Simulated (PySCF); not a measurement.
From one molecule to another.

First species: B(NH2tBu)H3, C₄H₁₄BN.
SMILES: `[H]B([H])([H])<-NC(C)(C)C`

Second species: C5H7NO.
SMILES with atom numbers: `[CH2:1]=[CH:2][C:3](=[CH2:4])[NH:5][CH:6]=[O:7]` (hydrogens: H8, H9 on C1; H10 on C2; H11, H12 on C4; H13 on N5; H14 on C6)

Levels: wB97X-D/def2-SVPD for HOMO energy, LUMO energy, HOMO–LUMO gap and static isotropic polarisability; TDDFT wB97X-D/def2-SVPD for lowest singlet excitation; TDA wB97X-D/def2-SVPD for lowest triplet excitation (Tamm–Dancoff). Geometries: PBE0-D3(BJ)/def2-SVP. Each species is one conformer at its optimised geometry, gas phase, non-relativistic unless stated; the electronic structure was computed with PySCF and density fitting.

The conformers computed, where there is a choice (atom-mapped SMILES and torsion angles):
- `[CH2:1]=[CH:2][C:3](=[CH2:4])[NH:5][CH:6]=[O:7]`: C1–C2–C3–C4 180°, C2–C3–N5–C6 180°, C3–N5–C6–O7 0°

```csv
property,column X,column Y
HOMO energy,-9.48 eV,-8.52 eV
LUMO energy,1.63 eV,0.51 eV
HOMO–LUMO gap,11.11 eV,9.03 eV
lowest singlet excitation,7.14 eV,5.30 eV
lowest triplet excitation (Tamm–Dancoff),7.08 eV,3.17 eV
static isotropic polarisability,77.9 au,77.2 au
```

Which column belongs to which species?

Column X is the first species and column Y the second. The first has 20 atoms and 50 electrons, the second 14 and 52.

How does each property change from the first species to the second?

HOMO energy +0.96 eV; LUMO energy -1.12 eV; HOMO–LUMO gap -2.08 eV; lowest singlet excitation -1.84 eV; lowest triplet excitation (Tamm–Dancoff) -3.91 eV; static isotropic polarisability -0.7 au.

On the first: The 10 singlets span 7.14 to 9.34 eV, and their oscillator strengths add up to 0.25. The vertical singlet–triplet gap S1 − T1 is 0.06 eV (TDDFT singlet less Tamm–Dancoff triplet).

On the second: The vertical singlet–triplet gap S1 − T1 is 2.13 eV (TDDFT singlet less Tamm–Dancoff triplet; S1: HOMO−1→LUMO+1, weight 0.54, beside HOMO−1→LUMO, weight 0.43; T1: HOMO→LUMO, weight 0.90). S1 lies 3.73 eV below the HOMO–LUMO gap; its leading configuration is HOMO−1→LUMO+1, weight 0.54, beside HOMO−1→LUMO, weight 0.43.

Cost: of two timed runs behind this (TDDFT wB97X-D/def2-SVPD; inputs of 14 to 20 atoms), the shorter needed 58 s of wall time and the longer 2.3 min, on one thread of AMD EPYC (where recorded). Some hosts were shared, so the times are rough.
